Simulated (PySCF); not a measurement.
Multinuclear NMR of 3-fluoroaniline

Geometry (Å), atoms numbered from 1 in this order:
```xyz
14

N     2.308   -0.113   -0.032
C     0.929   -0.036   -0.012
C     0.281    1.202   -0.063
C    -1.100    1.267   -0.097
C    -1.879    0.119   -0.081
C    -1.218   -1.092   -0.031
F    -1.938   -2.223   -0.012
C     0.156   -1.198    0.004
H     2.797    0.711    0.275
H     2.709   -0.963    0.324
H     0.870    2.113   -0.081
H    -1.583    2.237   -0.135
H    -2.960    0.150   -0.106
H     0.614   -2.180    0.039
```

Computational details: GIAO B97-2/pcSseg-2 shieldings, PBE0-D3(BJ)/def2-TZVP structure, in PySCF 2.14 (no solvent, non-relativistic Hamiltonian, rapidly exchanging positions averaged, one conformer).

(1) Where does 19F resonate?

(2) What are the 15N shifts?

Results:

(1) 
```tsv
atoms	environment	σ (ppm)	δ (ppm)
F7	aryl fluorine	291.9	-113.7
```

Shieldings were converted by a linear fit to measured shifts: 19F (scatter 4.2 ppm rms, 5.7 ppm with the 8 outliers that the fit left out vs CFCl3, solution or neat liquid, with a term for F on sp3 carbon). A few per cent of atoms miss by over 2 rms, more outside the fitted compound classes.

On a 300 MHz spectrometer 19F resonates near 282.3 MHz, so 1 ppm is 282.3 Hz.

(2) 
```
atoms            environment  σ (ppm)  δ (ppm)
   N1  aniline-type nitrogen    187.8   -322.5
```

Shieldings were converted by a linear fit to measured shifts: 15N (scatter 6.4 ppm rms vs CH3NO2, solution or neat liquid). Occasional misses reach two or three times the rms, and more in compound classes unlike the fitted ones.

On a 600 MHz spectrometer 15N resonates near 60.8 MHz, so 1 ppm is 60.8 Hz.

The B97-2/pcSseg-2 NMR shielding run behind this (14 atoms in its input) needed 52 s of wall time on one thread of Arm Neoverse V2, with a peak memory of 1.6 GiB. The host was shared, so the time is rough.
